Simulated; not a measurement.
Species: CH₅NSi, SMILES `C[Si]N` (charge 0, multiplicity 3).

Question: Give a relaxed geometry from the program with PBE0-D3(BJ)/def2-SVP.

Answer: Several could match; the one computed here: the end point of this relaxation (other conformers can exist; outside a Z-matrix the atoms follow the SMILES, hydrogens last).
Cartesian coordinates (Å) in one orientation:
```xyz
8

C     -1.390     0.062     0.239
Si     0.264    -0.821     0.576
N      1.716    -0.011     0.068
H     -2.216    -0.563     0.608
H     -1.423     1.033     0.760
H     -1.527     0.227    -0.841
H      2.239    -0.342    -0.736
H      2.337     0.415     0.749
```
